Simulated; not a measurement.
BiC8⁺, relaxed as a singlet with RKS PBE-D4/def2-SVP, starting from the GFN1-xTB geometry. Force threshold 0.02 eV/Å.

In the def2 sets Bi takes a core potential; there is no spin–orbit coupling. The restricted singlet is unstable towards broken spin symmetry at other levels; at PBE-D4/def2-SVP this wasn't settled. Another isomer (singlet) lies 0.87 eV lower at PBE0-D4/def2-TZVP; other spin states weren't run for this one.

Start:

```tsv
atom	x (Å)	y (Å)	z (Å)
Bi1	-0.986	-1.595	2.487
C2	0.521	2.033	-1.705
C3	0.660	0.631	-1.502
C4	-0.529	1.145	0.629
C5	0.001	-2.067	0.701
C6	-0.004	1.632	-0.560
C7	0.449	-1.547	-0.350
C8	-0.851	0.388	1.530
C9	0.738	-0.620	-1.231
```

(1) Estimate the energy that the relaxation releases and the steps that it takes.

(2) Does the start keep its bonding and symmetry?

(3) Predict the relaxed structure.

Results:

(1) 6.0 kcal/mol, in 9 steps; 11 s on 4 threads of Arm Neoverse V2 on a shared host. No frequencies were taken in this run, so the end may be a saddle point.

(2) By distances, no bond broke or formed. The bond that changes most is Bi1–C8, from 2.21 to 2.33 Å (atoms count from 1). Point group Cs at the start, Cs at the end, both within 0.05 Å.

(3) 
```
atom    x (Å)    y (Å)    z (Å)
 Bi1  -0.9757  -1.6495   2.4760
  C2   0.5294   2.0151  -1.7258
  C3   0.6572   0.6336  -1.5011
  C4  -0.5529   1.2476   0.6507
  C5   0.0294  -2.1715   0.6866
  C6  -0.0036   1.6222  -0.5508
  C7   0.4588  -1.5513  -0.3652
  C8  -0.9075   0.5113   1.5972
  C9   0.7649  -0.6574  -1.2676
```
Bond lengths: 8 × C–C 1.25 to 1.52 Å; 2 × Bi–C 2.12 to 2.33 Å.
